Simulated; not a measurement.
The input (input.yaml):

```yaml
crystal:
  periodic: [false, false, false]
  atoms:
    - { symbol: Ga, position_ang: [-0.8777, 0.3569, -0.714] }
    - { symbol: O, position_ang: [-0.331, -1.3621, 0.5343] }
    - { symbol: C, position_ang: [0.8941, 0.8143, 0.0926] }
    - { symbol: H, position_ang: [0.5814, -0.4532, 0.5829] }
    - { symbol: H, position_ang: [-2.2916, 0.2178, -1.4741] }
    - { symbol: H, position_ang: [-0.4488, -2.2288, 0.9257] }
    - { symbol: H, position_ang: [0.8206, 1.6969, 0.7276] }
    - { symbol: H, position_ang: [1.6529, 0.9583, -0.675] }
basis:
  gaussian: { orbitals: def2-SVP }
hamiltonian:
  xc: pbe
relax:
  f_tol: 0.15
  max_steps: 25
  restrain:
    - { distance: [3, 1], at: 0.97, k: 30.0 }
    - { distance: [0, 1], at: 3.18, k: 30.0 }
    - { distance: [3, 2], at: 2.37, k: 30.0 }
output:
  orbitals: {}
```

Launched with:

```bash
$ dft run input.yaml --threads 2 --pin off --max-ram 3072MiB --backend cpu --events-out ev --progress --plain --runs-dir out
```

Hardware: 2 threads of Arm Neoverse V1 (shared host).

**Question.** Roughly how long does this run take, and how much memory?

**Answer.** 21 s, with a peak of 0.12 GiB, for 16 ionic steps.
